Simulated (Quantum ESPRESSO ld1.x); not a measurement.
Results of a calculation; reference values are marked as such.
The run below uses ld1.x (Quantum ESPRESSO 7.5).

```
 &input
    zed=87.0,
    iswitch=1,
    rel=0,
    dft='SLA-VWN',
    config='[Kr] 4d10 4f6',
    prefix='ld1',
    max_out_wfc=37,
    file_charge='ld1.rho',
 /
```

Command: `OMP_NUM_THREADS=1 ld1.x < ld1.in > ld1.out`

It prints (banner and zero overlaps left out):

```
     Program LD1 v.7.5 starts

     --------------------------- All-electron run ----------------------------

     atomic number is 87.00
     dft =SLA-VWN   lsd =0 sic =0 latt =0  beta=0.20 tr2=1.0E-14
     Exchange-correlation= SLA-VWN
                           (   1   2   0   0   0   0   0)
     mesh =2009 r(mesh) =  99.29467 a.u. xmin = -7.00 dx = 0.00800
     1 Ry =  13.60569312 eV

     n l     nl                  e(Ry)          e(Ha)          e(eV)
     1 0     1S 1( 2.00)     -6660.6570     -3330.3285    -90622.8553
     2 0     2S 1( 2.00)     -1217.4296      -608.7148    -16563.9731
     2 1     2P 1( 6.00)     -1178.8176      -589.4088    -16038.6308
     3 0     3S 1( 2.00)      -368.3721      -184.1861     -5011.9578
     3 1     3P 1( 6.00)      -349.8676      -174.9338     -4760.1913
     4 0     4S 1( 2.00)      -149.7116       -74.8558     -2036.9307
     4 1     4P 1( 6.00)      -141.3003       -70.6502     -1922.4888
     3 2     3D 1(10.00)      -315.3018      -157.6509     -4289.8991
     4 2     4D 1(10.00)      -125.8421       -62.9210     -1712.1684
     4 3     4F 1( 6.00)      -105.3694       -52.6847     -1433.6240

     final scf error:  6.3E-15 reached in  32 iterations

     Etot =  -43627.906295 Ry,  -21813.953148 Ha, -593587.904651 eV

     Ekin =   43618.166362 Ry,   21809.083181 Ha,  593455.386109 eV
     Encl =  -98566.380257 Ry,  -49283.190129 Ha,-1341063.922021 eV
     Eh   =   11992.972585 Ry,    5996.486292 Ha,  163172.704624 eV
     Exc  =    -672.664985 Ry,    -336.332493 Ha,   -9152.073362 eV

     normalization and overlap integrals

     s(1S/1S) =  1.000000  <r> =   0.0174  <r2> =    0.0004  r(max) =   0.0116
     s(2S/2S) =  1.000000  <r> =   0.0730  <r2> =    0.0062  r(max) =   0.0627
     s(2P/2P) =  1.000000  <r> =   0.0616  <r2> =    0.0046  r(max) =   0.0485
     s(3S/3S) =  1.000000  <r> =   0.1817  <r2> =    0.0376  r(max) =   0.1690
     s(3P/3P) =  1.000000  <r> =   0.1725  <r2> =    0.0344  r(max) =   0.1585
     s(4S/4S) =  1.000000  <r> =   0.3754  <r2> =    0.1581  r(max) =   0.3643
     s(4P/4P) =  1.000000  <r> =   0.3732  <r2> =    0.1573  r(max) =   0.3585
     s(3D/3D) =  1.000000  <r> =   0.1499  <r2> =    0.0261  r(max) =   0.1247
     s(4D/4D) =  1.000000  <r> =   0.3648  <r2> =    0.1521  r(max) =   0.3444
     s(4F/4F) =  1.000000  <r> =   0.3403  <r2> =    0.1323  r(max) =   0.2865

     ------------------------ End of All-electron run ------------------------
```

Run on one thread of a shared host, so times are rough (Intel(R) Xeon(R) Processor @ 2.60GHz): 0.39 s of CPU time, 1.4 s wall, 32 iterations on 2009 mesh points.
